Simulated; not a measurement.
Consider the atomization: `B1N=C=C[Se]1` → B• + 2 C• + 2 H• + N• + Se•.

Program: an electronic-structure code. Geometries: PBE0-D4/def2-TZVP. ΔE: electronic, gas phase. CCSD(T)/CBS is the MP2 limit (def2-TZVPP, def2-QZVPP) plus CCSD(T) − MP2 in def2-TZVPP, frozen cores. This one scheme is used for every species, atoms too. Functionals use def2-TZVPP. Open shells (•) are unrestricted, without spin–orbit coupling. Spin–orbit coupling would lower the free atoms: a little for B, C; clearly for Se. For Se outer-core shells are correlated without core-valence functions, so the limit isn't a true one: a few kJ/mol of doubt a bond, and 10 to 20 or more in all where bonds break to atoms. Scalar relativity is left out up to krypton.

`B1N=C=C[Se]1`:

Z-matrix (Å, degrees):
```
B
Se 1 2.008
C 1 1.976 2 73.2
N 1 1.443 2 111.9 3 -0.0
H 1 1.186 2 122.2 3 180.0
C 2 1.939 1 86.1 3 -0.0
H 6 1.071 2 129.3 1 -180.0
```

CCSD(T)/CBS gives +29.50 eV.

Problem. Another level gave +31.32 eV. Which?
A. B97M-V/def2-TZVPP
B. PBE/def2-TZVPP
C. HF/def2-TZVPP
D. PBE0-D4/def2-TZVPP

Solution. B. PBE 31.32, HF/def2-TZVPP 19.36, B97M-V 29.96, PBE0-D4 30.34 eV.

Largest T1 diagnostic among the species: 0.018.

Leaving LDA and LC-ωPBE aside and taking each functional with its dispersion term where it has one, the values, not all of them listed here, spread over 3.31 eV, from BHLYP-D4 to PBE-D4. LDA lies +4.36 eV from PBE without D4, its usual overbinding. From PBE to PBE0 (25 % exact exchange), in def2-TZVPP and without D4, ΔE moves by −1.15 eV: exact exchange takes away binding that semilocal exchange gives to molecules. The D4 term adds +0.33 eV with B3LYP and +0.17 eV with PBE0; it sums over pairs of atoms, weighted by their polarisabilities, and B3LYP, whose exchange is more repulsive, gets the larger term.

B3LYP here is the variant with VWN-RPA as its local correlation; programs differ in this.

For atomizations the MP2-based limit and the directly extrapolated one differ by several kJ/mol either way, and by 10 to 25 for some Ge, Se and Sn compounds, so smaller differences from it don't rank the levels.

Wall-clock times of runs on species here (7 atoms): PBE-D4/def2-TZVPP single point, 3.7 s; PBE0-D4/def2-TZVPP single point, 4.2 s; BHLYP-D4/def2-TZVPP single point, 4.7 s; MP2/def2-QZVPP single point, 30 s; PBE0-D4/def2-TZVP relaxation, 41 s; PBE0-D4/def2-TZVP vibrational analysis, 2.8 min. They ran on 2 threads of Arm Neoverse V2. The hosts were shared with other jobs. The program was a development build.
